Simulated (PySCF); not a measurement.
B(H)3(HNMe2) cation (C2H10BN), SMILES B.CNC (of its parts, which are bonded in the computed structure), charge +1, multiplicity 2. Geometry: B3LYP-D3(BJ)/def2-SVP. The spin state was assumed, not searched. The isomer is the one that the SMILES or the coordinates give; other isomers of the formula were not compared.

Method: B3LYP-D3(BJ)/def2-SVP (PySCF).

Harmonic wavenumbers (cm⁻¹): 122, 216, 254, 326, 372, 410, 678, 760, 787, 820, 930, 1006, 1031, 1049, 1131, 1140, 1211, 1245, 1350, 1398, 1429, 1457, 1462, 1471, 1484, 1487, 1932, 2155, 2743, 3068, 3069, 3178, 3180, 3181, 3188, 3414. Rotational constants (GHz): 7.946, 7.809, 4.574; symmetry number 1.

Work out the zero-point energy and the ideal-gas rigid-rotor harmonic-oscillator thermochemistry at 298.15 K and 1 atm.

ZPE = ½ Σ hcν = ½ × 54133 cm⁻¹ = 323.79 kJ/mol. H − E(el) = 342.57 kJ/mol. Entropy in J/(mol K): translation 159.58, rotation 102.68, vibration 49.01, spin 5.76, total 317.04. G − E(el) = 248.04 kJ/mol. Cp = 100.75 J/(mol K). Modes under 150 cm⁻¹ make the vibrational entropy uncertain.
